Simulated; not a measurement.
Values are calculated unless marked as measured or tabulated.
Effect of the nuclear size on neutral radon, [Rn]. Level of theory: Dirac Kohn-Sham, relativistic LDA (MacDonald-Vosko exchange, VWN5 correlation), spin-unpolarised, spherical densities, finite nucleus; Fermi nuclear charge, rms radius 5.6915 fm (a radial shooting solver on a logarithmic mesh with Libxc functionals). The rms radius is varied about that value; shifts are against it.

rms radius (fm)	total energy shift (eV)	density at nucleus (e/bohr^3)	1s1/2 shift (meV)	2s1/2 shift (meV)	5p1/2 shift (meV)	6s1/2 shift (meV)	6p1/2 shift (meV)	6p3/2 shift (meV)	7s1/2 (empty) shift (meV)
5.037	-43.0	3.923e+06	-16800	-2660	-0.165	-5.54	0.133	0.374	-0.433
5.3899	-20.2	3.796e+06	-7890	-1250	-0.078	-2.60	0.062	0.175	-0.203
5.6915	0	3.698e+06	0.000	0.000	0.000	0.000	0.000	0.000	0.000
6.2208	36.7	3.542e+06	14400	2270	0.148	4.73	-0.113	-0.319	0.369
6.7103	72.2	3.414e+06	28300	4470	0.298	9.29	-0.221	-0.628	0.726

Slopes of the eigenvalues against <r^2> in GHz/fm^2, as finite differences over the two radii next to the reference (eigenvalue slopes, not the field-shift constants of lines): 1s1/2 558000, 2s1/2 88300, 5p1/2 5.68, 6s1/2 184, 6p1/2 -4.38, 6p3/2 -12.4, 7s1/2 (empty) 14.3.

Time and hardware: 5 timed runs behind this took 0.18 to 0.24 s of wall time each (median 0.21 s), on one thread of Arm Neoverse V2. The hosts were shared with other jobs, which can slow a run.
